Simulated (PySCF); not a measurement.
Al(Cl)(OH)2(OH2) (AlClH4O3), SMILES O.[OH][Al]([OH])[Cl] (of its parts, which are bonded in the computed structure), neutral, multiplicity 1. Atoms are numbered in the order given.

```xyz
9

Al    -0.1921    -0.2306     0.0000
Cl     1.8872     0.2123     0.0000
O     -0.9046    -0.7306     1.4885
H     -0.4693    -1.2547     2.1644
O     -0.9046    -0.7306    -1.4885
H     -0.4693    -1.2547    -2.1644
O     -1.3054     1.3852     0.0000
H     -1.8651     1.2526     0.7871
H     -1.8651     1.2526    -0.7871
```

Geometry: B3LYP-D3(BJ)/def2-SVP. The structure was generated by enumeration; whether it is a known compound was not checked. Other conformers were not sampled.

Level of theory: B3LYP/def2-TZVP (PySCF).

ESP charges are fitted to the potential on shells at 1.4 to 2.0 van der Waals radii. Atomic charges (e):

| atom | IAO | ESP fit | Mulliken | meta-Löwdin | Löwdin |
|---|---|---|---|---|---|
| Al1 | ? | 0.87 | 0.62 | 1.12 | -0.77 |
| Cl2 | ? | -0.35 | -0.32 | -0.39 | 0.23 |
| O3 | -0.87 | -0.80 | -0.61 | -0.82 | -0.16 |
| H4 | ? | 0.41 | 0.31 | 0.35 | 0.17 |
| O5 | -0.87 | -0.80 | -0.61 | -0.82 | -0.16 |
| H6 | ? | 0.41 | 0.31 | 0.35 | 0.17 |
| O7 | -0.61 | -0.63 | -0.46 | -0.56 | 0.06 |
| H8 | 0.40 | 0.45 | 0.38 | 0.39 | 0.22 |
| H9 | 0.40 | 0.45 | 0.38 | 0.39 | 0.22 |

**Question.** Some entries are withheld; supply them. (The exact figures need the calculation; the answer reports its results.)

**Answer.** 
- Al1, IAO: 1.21
- Cl2, IAO: -0.41
- H4, IAO: 0.36
- H6, IAO: 0.36
